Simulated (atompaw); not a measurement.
## PBE PAW (atompaw) dataset for U (Z = 92), scalar-relativistic all-electron reference.

U, PAW, made with atompaw 4.2.0.5 (PBE, scalar-relativistic). Core [Xe] 4f14 5d10 6s2, reference 5f3 6p6 6d1 7s1.5 7p0 (charge +0.5). Waves: 7s (bound): rc 3.00 bohr; 7s channel at 1.6 Ry: rc 3.00 bohr; 6p (bound): rc 2.40 bohr; 7p (bound, empty): rc 3.00 bohr; 6d (bound): rc 3.00 bohr; 6d channel at -0.05 Ry: rc 3.00 bohr; 5f (bound): rc 3.00 bohr; 5f channel at 3.05 Ry: rc 3.00 bohr. Local part: ultrasoft scheme with l = 4 at 0 Ry, radius 2.15 bohr. Core correction: smooth core density matched at 2.30 bohr. Augmentation charge: sinc compensation charge, radius 2.35 bohr; PAW radius 3.00 bohr; waves and projectors: custom polynom2 7 10 vanderbiltortho.

All-electron outer shells of the reference configuration (PBE, scalar-relativistic, ld1.x):

```json
{"shell": "5d", "level (eV)": "-101.87", "outermost node (bohr)": "0.43", "outermost maximum (bohr)": "0.80"}
{"shell": "6s", "level (eV)": "-50.76", "outermost node (bohr)": "0.78", "outermost maximum (bohr)": "1.35"}
{"shell": "6p", "level (eV)": "-26.14", "outermost node (bohr)": "0.89", "outermost maximum (bohr)": "1.61"}
{"shell": "7s", "level (eV)": "-6.68", "outermost node (bohr)": "1.75", "outermost maximum (bohr)": "3.42"}
{"shell": "5f", "level (eV)": "-6.23", "outermost node (bohr)": "0.44", "outermost maximum (bohr)": "1.05"}
{"shell": "6d", "level (eV)": "-4.99", "outermost node (bohr)": "1.07", "outermost maximum (bohr)": "2.38"}
{"shell": "7p", "level (eV)": "-3.15", "outermost node (bohr)": "2.20", "outermost maximum (bohr)": "4.67"}
```

Question: Estimate the cutoffs (Ry, on a coarse ladder) from which the occupation-weighted sum of valence levels, in a spherical-Bessel basis at the reference potential, stays within 10 and 1 mRy of its value at 400 Ry.

Answer: 30 Ry and 50 Ry.

Question: Does the potential have ghost states?

Answer: Ghost state, extra bound levels that the all-electron valence spectrum of the same l lacks: s at -93.4 eV. A true bound ghost makes a file unfit for plane-wave use. The logarithmic derivative shows an extra or strongly shifted pseudo pole above the reference energy (p near 1.19 Ry).

Question: Is the overlap operator S = 1 + Σ q|β⟩⟨β| positive definite (Bessel basis up to 400 Ry)?

Answer: Yes: its lowest eigenvalue is 0.27 (s channel).

Cost: the atompaw run behind this needed 18 s of wall time on one thread (processor not recorded).
